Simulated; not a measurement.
## Molecular dynamics of Cu

Input file:

```yaml
crystal:
  lattice:
    - [10.83, 0.0, 0.0]
    - [0.0, 5.105311, 0.0]
    - [0.0, 0.0, 15.552655]
  atoms:
    - { symbol: Cu, position: [0.0, 0.0, 0.0642977] }
    - { symbol: Cu, position: [0.3333333, 0.0, 0.0642977] }
    - { symbol: Cu, position: [0.6666667, 0.0, 0.0642977] }
    - { symbol: Cu, position: [0.0, 0.5, 0.0642977] }
    - { symbol: Cu, position: [0.3333333, 0.5, 0.0642977] }
    - { symbol: Cu, position: [0.6666667, 0.5, 0.0642977] }
    - { symbol: Cu, position: [0.1674158, 0.24979361, 0.14151026] }
    - { symbol: Cu, position: [0.49913388, 0.24984611, 0.14144693] }
    - { symbol: Cu, position: [0.83340399, 0.25063656, 0.14335819] }
    - { symbol: Cu, position: [0.1678346, 0.74999836, 0.13866023] }
    - { symbol: Cu, position: [0.49881818, 0.74983496, 0.13861109] }
    - { symbol: Cu, position: [0.83333317, 0.75041654, 0.13178046] }
    - { symbol: Cu, position: [0.00315881, -0.00735189, 0.21951342] }
    - { symbol: Cu, position: [0.33339441, -0.00495524, 0.2184772] }
    - { symbol: Cu, position: [0.66342069, -0.00742555, 0.21947142] }
    - { symbol: Cu, position: [0.00380643, 0.50588148, 0.21957878] }
    - { symbol: Cu, position: [0.33334685, 0.50425836, 0.21851955] }
    - { symbol: Cu, position: [0.66278901, 0.50550034, 0.21956636] }
    - { symbol: Cu, position: [0.83330647, 0.74788617, 0.28386127] }
basis:
  ecutwfc: 420.0
kpoints:
  mp_grid: { grid: [1, 2, 1] }
hamiltonian:
  xc: pbesol
  pseudopotentials: { kind: paw, paw: { folder: soft_1 } }
scf:
  occupations: { method: fermi_dirac, width: 0.05 }
  lower_state_search: "off"
md:
  timestep: 4.5
  n_steps: 230
  ensemble: nvt_langevin
  temperature: 900.0
  initial_velocities: maxwell_boltzmann
  seed: 951248
  friction: 0.01
  constraints: [{ sites: [0, 1, 2, 3, 4, 5] }]
```

Launched with:

```bash
$ dft run input.yaml --threads 4 --pin off --max-ram 10240MiB --backend cpu --events-out ev --progress --plain --runs-dir out
```

It starts from a relaxed structure.

Output, in part (step lines):

```
md step     0: t =     0.00 fs  T =   900.0 K  F+E_penalty+E_count = -125171.80927046 eV  E_kin = 1.512342 eV  (20 SCF iters)
md step     1: t =     4.50 fs  T =   820.7 K  F+E_penalty+E_count = -125171.78589746 eV  E_kin = 1.379055 eV  (12 SCF iters)
md step     2: t =     9.00 fs  T =   752.7 K  F+E_penalty+E_count = -125171.71547542 eV  E_kin = 1.264753 eV  (12 SCF iters)
md step     3: t =    13.50 fs  T =   791.1 K  F+E_penalty+E_count = -125171.59905862 eV  E_kin = 1.329328 eV  (12 SCF iters)
md step     4: t =    18.00 fs  T =   746.3 K  F+E_penalty+E_count = -125171.43732016 eV  E_kin = 1.254044 eV  (12 SCF iters)
md step     5: t =    22.50 fs  T =   622.2 K  F+E_penalty+E_count = -125171.24656640 eV  E_kin = 1.045496 eV  (10 SCF iters)
md step     6: t =    27.00 fs  T =   611.5 K  F+E_penalty+E_count = -125171.03482025 eV  E_kin = 1.027607 eV  (9 SCF iters)
md step     7: t =    31.50 fs  T =   568.8 K  F+E_penalty+E_count = -125170.82335028 eV  E_kin = 0.955729 eV  (10 SCF iters)
[... lines left out ...]
md step   230: t =  1035.00 fs  T =   828.3 K  F+E_penalty+E_count = -125170.57886090 eV  E_kin = 1.391868 eV  (12 SCF iters)
```

The steps, from the saved trajectory:

| time (fs) | T (K) | potential energy less start (eV) |
| --- | --- | --- |
| 0 | 900 | 0.000 |
| 31.5 | 569 | 0.986 |
| 63 | 511 | 1.756 |
| 94.5 | 771 | 1.561 |
| 126 | 759 | 1.276 |
| 157.5 | 1038 | 1.024 |
| 189 | 724 | 1.071 |
| 220.5 | 899 | 1.144 |
| 252 | 955 | 1.067 |
| 283.5 | 593 | 1.410 |
| 315 | 555 | 1.226 |
| 346.5 | 873 | 1.140 |
| 378 | 825 | 1.292 |
| 409.5 | 870 | 1.683 |
| 441 | 738 | 1.726 |
| 472.5 | 960 | 1.561 |
| 504 | 901 | 2.022 |
| 535.5 | 796 | 1.994 |
| 567 | 903 | 1.826 |
| 598.5 | 1156 | 1.500 |
| 630 | 1177 | 1.590 |
| 661.5 | 1141 | 1.551 |
| 693 | 901 | 1.496 |
| 724.5 | 1079 | 1.743 |
| 756 | 1110 | 2.303 |
| 787.5 | 836 | 2.220 |
| 819 | 1365 | 1.479 |
| 850.5 | 779 | 1.912 |
| 882 | 785 | 1.765 |
| 913.5 | 526 | 2.013 |
| 945 | 496 | 1.957 |
| 976.5 | 927 | 1.158 |
| 1008 | 607 | 1.764 |

All steps were run. A run of 1 ps of so small a system gives no equilibrium averages. Limits of this set-up: coarse k mesh, thin slab, slab without dipole correction, PAW files made for another functional.

Mean squared displacements from the first frame to the last: Cu 0.07 Å².

Last frame:

```xyz
19
Lattice="10.8300 0.0000 0.0000 0.0000 5.1053 0.0000 0.0000 0.0000 15.5527" Properties=species:S:1:pos:R:3
Cu 0.000 0.000 1.000
Cu 3.610 0.000 1.000
Cu 7.220 0.000 1.000
Cu 0.000 2.553 1.000
Cu 3.610 2.553 1.000
Cu 7.220 2.553 1.000
Cu 1.867 1.142 2.301
Cu 5.503 1.030 1.980
Cu 9.139 1.127 2.096
Cu 1.687 3.686 2.064
Cu 5.506 3.532 2.296
Cu 8.920 3.845 2.149
Cu -0.058 -0.150 3.321
Cu 3.731 -0.457 3.430
Cu 6.915 -0.237 3.755
Cu -0.150 2.505 3.257
Cu 3.792 2.085 3.543
Cu 7.467 2.459 3.509
Cu 9.121 3.652 4.556
```

The run took 27 min on 4 threads of Arm Neoverse V2, on a shared host, peak memory 2.1 GiB.
